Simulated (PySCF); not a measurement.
Several orderings of computed values.

All species are isolated and taken at one optimised geometry, non-relativistic unless stated; the electronic structure was computed with PySCF and density fitting.

The conformers computed, where there is a choice (atom-mapped SMILES and torsion angles):
- `[CH2:1]1[CH2:2][CH:3]1[C@:4]12[CH2:5][C@@H:6]3[C@H:7]([CH2:8]1)[C@H:9]23`: C2–C3–C4–C5 -150°
- `[CH3:1][CH2:2]/[CH:3]=[C:4](\[C:5]([NH2:6])=[O:7])[CH:8]([CH3:9])[CH3:10]`: C1–C2–C3–C4 117°, C3–C4–C5–N6 -68°, C3–C4–C8–C9 -107°, H–N6–C5–C4 2°, H–N6–C5–C4 179°
- `[CH3:1][CH2:2]/[CH:3]=[CH:4]/[SiH2:5][NH:6][SiH2:7][CH3:8]`: C1–C2–C3–C4 -122°, C3–C4–Si5–N6 -165°, C4–Si5–N6–Si7 179°, Si5–N6–Si7–C8 -179°
- `[CH3:1][N:2]([SiH2:3][SiH3:4])[CH:5]1[CH2:6][CH2:7][CH2:8]1`: C1–N2–Si3–Si4 -19°, C1–N2–C5–C6 -74°
- `[CH3:1][Si@@H:2]([F:3])[N:4]=[C:5]=[O:6]`: C1–Si2–N4–C5 62°
- `[CH2:1]=[C:2]([CH3:3])[Si@H:4]([Cl:5])[CH2:6][CH:7]1[CH2:8][CH2:9]1`: C1–C2–Si4–Cl5 31°, C2–Si4–C6–C7 -62°, Si4–C6–C7–C8 154°
- `[CH:1]#[C:2][C@:3]1([CH2:4][CH3:5])[CH2:6][CH2:7][C:8]1=[CH2:9]`: C2–C3–C4–C5 -60°
- `[CH3:1][Si:2]([CH3:3])([Cl:4])[Si:5]([CH3:6])([CH3:7])[Cl:8]`: C1–Si2–Si5–C6 -56°
- `[CH3:1]/[C:2](=[CH:3]/[F:4])[CH2:5][CH2:6][CH2:7][OH:8]`: C1–C2–C5–C6 72°, C2–C5–C6–C7 62°, C5–C6–C7–O8 178°, H–O8–C7–C6 -178°

(1) Rank by HOMO–LUMO gap, highest first (PBE0/pcSseg-1 at GFN2-xTB geometries).
A. `CN([SiH2][SiH3])C1CCC1`
B. `C1[C@@H]2[C@H]3[C@@H]2C[C@@]13C1CC1`
C. `CC/C=C/[SiH2]N[SiH2]C`
D. `CC/C=C(\C(N)=O)C(C)C`

(2) Rank by HOMO energy, highest first (PBE0/pcSseg-1 at GFN2-xTB geometries).
A. `C[Si](C)(Cl)[Si](C)(C)Cl`
B. `C1CC1[C@]12C[C@@H]3[C@H](C1)[C@@H]32`
C. `C1CC(N([SiH2][SiH3])C)C1`
D. `C=C(C)[Si@H](Cl)CC1CC1`
E. `C[Si@@H](F)N=C=O`
F. `C#C[C@]1(CC)CCC1=C`

(3) Rank by dipole moment, highest first (PBE0/pcSseg-1 at GFN2-xTB geometries).
A. `C([Si@@H](Cl)C(C)=C)C1CC1`
B. `C1CC1[C@]12C[C@@H]3[C@H](C1)[C@@H]32`
C. `CC/C=C(\C(N)=O)C(C)C`
D. `CN([SiH2][SiH3])C1CCC1`

(4) By how much do the two ends of that ranking differ?

(5) Rank by smallest rotational constant, lowest first (GFN2-xTB).
A. `C[Si@@H](F)N=C=O`
B. `C#C[C@]1(CC)CCC1=C`
C. `C/C(=C/F)CCCO`
D. `[SiH2](C)N[SiH2]/C=C/CC`
E. `NC(/C(=C\CC)C(C)C)=O`

(6) By how much do the two ends of that ranking differ?

Answers

(1) B (8.72 eV), D (7.05 eV), C (6.91 eV), A (6.36 eV).

(2) C (-6.17 eV), B (-6.98 eV), F (-7.18 eV), D (-7.44 eV), A (-7.68 eV), E (-8.77 eV).

(3) C (3.65 D), A (2.20 D), D (1.21 D), B (0.21 D).

(4) By 3.44 D, between `CC/C=C(\C(N)=O)C(C)C` and `C1CC1[C@]12C[C@@H]3[C@H](C1)[C@@H]32`.

(5) D (0.375 GHz), E (0.774 GHz), C (0.990 GHz), B (1.228 GHz), A (1.306 GHz).

(6) By 0.931 GHz, between `C[Si@@H](F)N=C=O` and `CC/C=C/[SiH2]N[SiH2]C`.

Cost: 9 timed runs behind this (PBE0/pcSseg-1 NMR shielding; inputs of 10 to 25 atoms) needed 8.1 s to 1.8 min of wall time each (median 67 s), on one thread of various AMD EPYC and Arm Neoverse processors (where recorded). Some hosts were shared, so the times are rough.
